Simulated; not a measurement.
Molecule: BiF₃, net charge 0, triplet state. 
Structure (B3LYP-D3(BJ)/def2-TZVP minimum search):
```xyz
4

Bi     0.0000     0.0000     0.0000
F     -1.7330    -1.1405     0.0555
F     -0.0535     1.9969     0.5625
F      1.7865    -0.8565    -0.6179
```
Charge 0, spin multiplicity 3.

Basis-set convergence of Hartree-Fock and CCSD(T) correlation energies (hartree) with the program. Correlated levels leave the core frozen; radicals and triplets are spin-unrestricted; no spin-orbit term is included. The frozen core is the preceding noble-gas configuration, with the filled d and f shells of earlier blocks. Elements after Kr use the def2 effective core potentials (scalar-relativistic).

```
basis       functions       E(HF)  E(corr, CCSD(T))
----------  ---------  ----------  ----------------
def2-SVP           68  -511.53485          -0.66071
def2-TZVPP        143         ___               ___
```

Complete the blanks.


- def2-TZVPP, E(HF): -511.93866
- def2-TZVPP, E(corr, CCSD(T)): -0.89142
